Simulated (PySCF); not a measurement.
SSi, charge +1, doublet, at a GFN2-xTB geometry (a state made from the parent by changing its charge; the spin is typed, not shown lowest); DF-MP2/cc-pVTZ in PySCF.

Starting point, a job that works:

PySCF was given this input:
```python
from pyscf import gto, scf, mp

mol = gto.M(
    atom='''
Si   -0.000000   -0.000000   -1.090427
S     0.000000    0.000000    0.954123
''',
    basis='cc-pvtz',
    charge=1,
    spin=1,
    verbose=4,
)

mf = scf.UHF(mol)
mf = mf.density_fit(auxbasis='def2-universal-jkfit')
mf.kernel()

pt = mp.MP2(mf, frozen=10)
pt.kernel()
print('E(MP2) = %.10f' % pt.e_tot)
```

It converges to -686.37417 Eh.

Edit:
```diff
 pt.kernel()
-print('E(MP2) = %.10f' % pt.e_tot)
+print('E(MP2) = %.10f' % pt.e_corr)
```

What happens when this is run?

pt.e_corr was printed as the total energy. The run ends without an error and prints the correlation energy, -0.23037 Eh, under the name of the total, which is -686.37417 Eh.

Edit:
```diff
-pt = mp.MP2(mf, frozen=10)
+pt = mf.MP2(frozen=10)
 pt.kernel()
```

What does the program do after this edit?

frozen was passed through mf.MP2(...) on a density-fitted mean field. The run ends without an error, but with the wrong result: -686.46461 Eh against -686.37417 Eh for the correct input (-56.75 kcal/mol). Signs: MP2 correlation energy -0.3208 Eh in place of -0.2304 Eh.

Edit:
```diff
-pt = mp.MP2(mf, frozen=10)
-pt.kernel()
+pt = mp.MP2(mf)
+pt.kernel(10)
 print('E(MP2) = %.10f' % pt.e_tot)
```

What does the program do after this edit?

The core count was passed to kernel() in place of the constructor. The run ends without an error, but with the wrong result: -686.46461 Eh against -686.37417 Eh for the correct input (-56.75 kcal/mol). Signs: MP2 correlation energy -0.3208 Eh in place of -0.2304 Eh.

Edit:
```diff
-pt = mp.MP2(mf, frozen=10)
+pt = mp.MP2(mf, frozen=[1, 2, 3, 4, 5, 6, 7, 8, 9, 10])
 pt.kernel()
```

Predict the outcome of the edited job.

The frozen orbitals were listed from 1, but PySCF counts from 0. The run ends without an error, but with the wrong result: -686.31258 Eh against -686.37417 Eh for the correct input (38.65 kcal/mol). Signs: MP2 correlation energy -0.1688 Eh in place of -0.2304 Eh.
